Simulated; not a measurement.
All-electron atom: Rg in [Rn] 5f14 6d8 7s1 7p2 (a chosen configuration; the ground configuration is not known). Calculated with a radial shooting solver on a logarithmic mesh with Libxc functionals: Dirac Kohn-Sham, PBE, spin-unpolarised, spherical densities, point nucleus; open shells are shared between the two j in proportion to 2j + 1.

Spin-orbit splittings of the eigenvalues, e(l+1/2) - e(l-1/2), with zeta = 2 splitting/(2l+1) and mean radii in bohr:

| shell | occ. | splitting (eV) | zeta (eV) | <r> j=l-1/2 | <r> j=l+1/2 |
|---|---|---|---|---|---|
| 2p | 6 | 10360 | 6904 | 0.03180 | 0.04509 |
| 3p | 6 | 2500 | 1667 | 0.1002 | 0.1239 |
| 3d | 10 | 429.2 | 171.7 | 0.1056 | 0.1121 |
| 4p | 6 | 709.3 | 472.8 | 0.2282 | 0.2716 |
| 4d | 10 | 114.9 | 45.95 | 0.2631 | 0.2746 |
| 4f | 14 | 33.65 | 9.613 | 0.2540 | 0.2594 |
| 5p | 6 | 201.1 | 134.1 | 0.4696 | 0.5554 |
| 5d | 10 | 28.42 | 11.37 | 0.5890 | 0.6148 |
| 5f | 14 | 5.822 | 1.663 | 0.7229 | 0.7405 |
| 6p | 6 | 40.62 | 27.08 | 1.019 | 1.256 |
| 6d | 8 | 3.089 | 1.236 | 1.664 | 1.794 |
| 7p | 2 | 3.078 | 2.052 | 3.015 | 4.240 |

Run time: the calculation behind this took 0.27 s on one thread (processor not recorded).
